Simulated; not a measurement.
Isolated molecules relaxed with PBE0-D4/def2-TZVP; ΔE leaves out vibrations. CCSD(T)/CBS is the MP2 limit (def2-TZVPP, def2-QZVPP) plus CCSD(T) − MP2 in def2-TZVPP, frozen cores. This one scheme is used for every species. Functionals use def2-TZVPP. B3LYP here is the variant with VWN-RPA as its local correlation; programs differ in this. One conformer a species, not always the lowest.

Reaction (ligand exchange at the Al–C bond): `B[CH2][Al]([CH3])[CH3]` + `OB(O)O` → `[CH3][Al]([CH3])[O]B(O)O` + `BC`

```
             level  ΔE (kJ/mol)
          B3LYP-D4       -114.8
           ωB97X-V       -113.2
           ωB97M-V       -108.9
             B3LYP       -116.3
SCS-MP2/def2-TZVPP       -116.5
    MP2/def2-QZVPP       -110.4
SCS-MP2/def2-QZVPP       -116.6
      HF/CBS(def2)       -139.1
```

**Question.** What does CCSD(T)/CBS give? (Best estimate.)

**Answer.** The program gave: -110.3 kJ/mol. The listed levels differ from it by -4.5, -2.9, 1.4, -6.0, -6.2, -0.1, -6.3, -28.8 kJ/mol.

Largest T1 diagnostic among the species: 0.012.

From PBE to PBE0 (25 % exact exchange), in def2-TZVPP and without D4, ΔE moves by −5.5 kJ/mol. In def2-TZVPP, CCSD(T) changes the Hartree–Fock value by +27.4 kJ/mol (the triples alone add +4.7 kJ/mol) and MP2 changes it by +27.7 kJ/mol.

CCSD(T)/CBS has its own doubt, a few kJ/mol and more with outer-core shells, so smaller differences from it don't rank the levels.

Wall times of runs on species here (7 to 15 atoms): PBE0-D4/def2-TZVPP single point (4 runs), 1.3 to 4.1 s each on 2 to 4 threads, plus one NVIDIA H100 GPU for one of the runs; PBE0-D4/def2-TZVP relaxation (4 runs), 8.5 s to 1.9 min each on 2 to 4 threads, plus one NVIDIA H100 GPU for one of the runs. They ran on AMD EPYC 7R13 or Arm Neoverse V1 (where recorded). Some hosts and some GPUs were shared, and the program was a development build.
